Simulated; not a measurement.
**Gd(OCH3)3 in a box, plane waves**

DFT PBE, scalar-relativistic, plane waves, PAW, molecule in a box. The geometry was relaxed with Gaussian bases (B3LYP; Gd lcecp-1-SVP with ECP53, O def2-SVP, C def2-SVP, H def2-SVP).

```yaml
crystal:
  lattice:
    - [15.72, 0.0, 0.0]
    - [0.0, 16.59, 0.0]
    - [0.0, 0.0, 10.73]
  atoms:
    - { symbol: Gd, position: [0.46534415, 0.49553406, 0.49176701], spin: 7.0 }
    - { symbol: O, position: [0.59844529, 0.49579084, 0.49069525] }
    - { symbol: C, position: [0.68673155, 0.49549186, 0.48952377] }
    - { symbol: H, position: [0.71283333, 0.53792285, 0.4193849] }
    - { symbol: H, position: [0.71359415, 0.51359132, 0.58091612] }
    - { symbol: H, position: [0.71293448, 0.43503918, 0.46766263] }
    - { symbol: O, position: [0.39855916, 0.6046299, 0.49069525] }
    - { symbol: C, position: [0.35468957, 0.67722785, 0.48952377] }
    - { symbol: H, position: [0.30285814, 0.67743159, 0.4193849] }
    - { symbol: H, position: [0.32471565, 0.69022182, 0.58091612] }
    - { symbol: H, position: [0.39683842, 0.7289566, 0.46766263] }
    - { symbol: O, position: [0.39902799, 0.38618204, 0.49069525] }
    - { symbol: C, position: [0.35461196, 0.31388246, 0.48952377] }
    - { symbol: H, position: [0.38034097, 0.27124774, 0.4193849] }
    - { symbol: H, position: [0.35772265, 0.28278903, 0.58091612] }
    - { symbol: H, position: [0.28625954, 0.32260639, 0.46766263] }
basis:
  ecutwfc: 420
  ecutrho_ratio: 4
kpoints:
  mp_grid: { grid: [1, 1, 1] }
hamiltonian:
  xc: pbe
scf:
  occupations: { method: gaussian, width: 0.01 }
output:
  forces: true
  eigenvalues: true
  populations: true
  hubbard: { sites: [{ species: Gd, l: f }] }
magnetization:
  spin_polarized: true
```

Command:
```sh
dft run input.yaml --threads 4 --pin off --max-ram 8192MiB --backend cpu --events-out ev --progress --plain --runs-dir out
```
It took 14 s on 4 threads of Arm Neoverse V2, with other jobs on the host, peak memory 2.1 GiB.

(1) How does the SCF go?

(2) Which levels lie next to the highest filled one (eV, counted from it)?

(3) How is the f shell of Gd1 filled?

(4) What forces are left at this geometry, relaxed with Gaussian bases (eV/Å)?

The open shells may stand above their lowest state.

The forces come from the other functional as well as from the basis.

A frequency check found unstable modes (4, the lowest at -34 cm⁻¹), so the relaxed geometry is a saddle point, or these are noise. An lcecp potential fixes the number of 4f electrons, so in runs with it no electron can move into or out of that shell.

## Answers

(1) 
```
SCF iter   1: F=—  HF=-11945.266153 eV  |F-HF|=—  |Δ(HF+E_count)|=         —  Δρ=1.79e-2 (↑1.70e-2 ↓1.79e-2)
Mixer restart at iter 1: flushing history
preconditioner: auto → Resta (q_TF=auto, 1.426 Å⁻¹)  ε∞=1.1  [insulator: Δε(μ)=4.008 eV  Ē_g=12.222 eV  σ=0.010 eV  W_gap=1.00  n_
spin=Collinear: Resta preconditioning applied to the charge; magnetization (m = ρ↑ − ρ↓) channel mixes plain (no charge-response k
SCF iter   2: F=—  HF=-11935.165682 eV  |F-HF|=—  |Δ(HF+E_count)|=    1.01e1  Δρ=7.99e-3 (↑7.99e-3 ↓7.98e-3)
...
SCF iter   9: F=—  HF=-11933.098436 eV  |F-HF|=—  |Δ(HF+E_count)|=   4.79e-6  Δρ=1.99e-5 (↑1.10e-5 ↓1.99e-5)
SCF iter  10: F=—  HF=-11933.098679 eV  |F-HF|=—  |Δ(HF+E_count)|=   2.43e-4  Δρ=7.62e-6 (↑7.62e-6 ↓5.21e-6)
SCF iter  11: F=—  HF=-11933.098681 eV  |F-HF|=—  |Δ(HF+E_count)|=   2.09e-6  Δρ=3.64e-6 (↑2.08e-6 ↓3.64e-6)
SCF iter  12: F=—  HF=-11933.098681 eV  |F-HF|=—  |Δ(HF+E_count)|=   5.19e-7  Δρ=1.27e-6 (↑1.21e-6 ↓1.27e-6)
SCF iter  13: F=-11933.098681 eV  HF=-11933.098681 eV  |F-HF|=5.11e-8  |Δ(HF+E_count)|=   2.07e-8  Δρ=8.82e-7 (↑8.82e-7 ↓8.27e-7)
```

(2) Filled: -0.61, -0.61, -0.49, -0.49, -0.44, -0.44, -0.34, -0.30, -0.24, 0.00. Empty: 2.62, 2.63, 2.63, 2.71, 2.71, 2.82, 3.00, 3.05.

(3) Natural occupations, full = 1; up: 1.00, 1.00, 1.00, 1.00, 1.00, 1.00, 1.00; down: 0.02, 0.02, 0.02, 0.02, 0.02, 0.03, 0.07; in all 7.18 e.

(4) 
```
Gd   0.00  0.00  0.00
O   -0.57  0.00  0.00
C    0.47  0.00  0.00
H   -0.07 -0.05  0.05
H   -0.07 -0.02 -0.06
H   -0.07  0.06  0.01
O    0.28 -0.50  0.00
C   -0.24  0.41  0.00
H    0.08 -0.04  0.05
H    0.06 -0.05 -0.06
H   -0.02 -0.09  0.01
O    0.29  0.49  0.00
C   -0.23 -0.41  0.00
H    0.00  0.09  0.05
H    0.02  0.08 -0.06
H    0.09  0.03  0.01
```
